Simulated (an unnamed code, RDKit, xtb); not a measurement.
Molecule: tetramethylurea, C₅H₁₂N₂O, charge 0, multiplicity 1. SMILES: CN(C)C(=O)N(C)C

Atoms: C1, N2, C3, C4, O5, N6, C7, C8, H9, H10, H11, H12, H13, H14, H15, H16, H17, H18, H19, H20. Bonds: C1-N2, C1-H9, C1-H10, C1-H11, N2-C3, N2-C4, C3-H12, C3-H13, C3-H14, C4-O5, C4-N6, N6-C7, N6-C8, C7-H15, C7-H16, C7-H17, C8-H18, C8-H19, C8-H20.

Optimised bond lengths (Å) and angles (degrees) at several levels: MMFF94 with RDKit; GFN1-xTB with xtb; B3LYP-D3(BJ)/def2-TZVP with the unnamed code.

```csv
coordinate,MMFF94,GFN1-xTB,B3LYP-D3(BJ)/def2-TZVP
C1-N2,[?],1.466,1.454
C1-H9,[?],1.091,1.094
C1-H10,[?],1.095,1.096
C1-H11,[?],1.088,1.085
N2-C3,[?],1.466,1.452
N2-C4,[?],1.393,1.386
C3-H12,[?],1.089,1.086
C3-H14,[?],1.090,1.092
N2-C1-H9,[?],109.5,111.3
N2-C1-H10,[?],110.0,110.1
```

### Question
What belongs in the gaps?

### Answer

- C1-N2, MMFF94: 1.456
- C1-H9, MMFF94: 1.094
- C1-H10, MMFF94: 1.095
- C1-H11, MMFF94: 1.092
- N2-C3, MMFF94: 1.452
- N2-C4, MMFF94: 1.392
- C3-H12, MMFF94: 1.095
- C3-H14, MMFF94: 1.094
- N2-C1-H9, MMFF94: 108.9
- N2-C1-H10, MMFF94: 108.6
